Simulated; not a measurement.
Results of a calculation; reference values are marked as such.
Correlation energies from several functionals, in hartree. Species: Au [Xe] 4f14 5d10 6s1; Ca+ [Ar] 4s1; Rf3+ [Rn] 5f14 7s1; Re2+ [Xe] 4f14 5d5. Level of theory: non-relativistic Kohn-Sham, LDA (Slater exchange, Perdew-Wang correlation), spin-polarised, spherical densities, point nucleus (a radial shooting solver on a logarithmic mesh with Libxc functionals). Every spin shell is full or empty, so the densities are truly spherical. Functionals are evaluated on that one density, not self-consistently.

| functional | Au | Ca+ | Rf3+ | Re2+ |
|---|---|---|---|---|
| PW92 | -8.2047 | -1.5360 | -11.073 | -7.5881 |
| PBEsol | -5.4093 | -0.87059 | -7.4149 | -4.9685 |
| LYP | -4.2844 | -0.80486 | -5.6733 | -3.9384 |
| P86 | -5.4282 | -0.85533 | -7.4547 | -4.9778 |
| PW91 | -5.1821 | -0.82081 | -7.1306 | -4.7628 |
| AM05 | -7.7295 | -1.3973 | -10.497 | -7.1465 |
| revTPSS | -4.8703 | -0.76796 | -6.7038 | -4.4646 |
| SCAN | -4.8760 | -0.74395 | -6.7343 | -4.4761 |

Timing: 4 timed runs behind this took 0.16 to 0.39 s of wall time each, on one thread (processor not recorded).
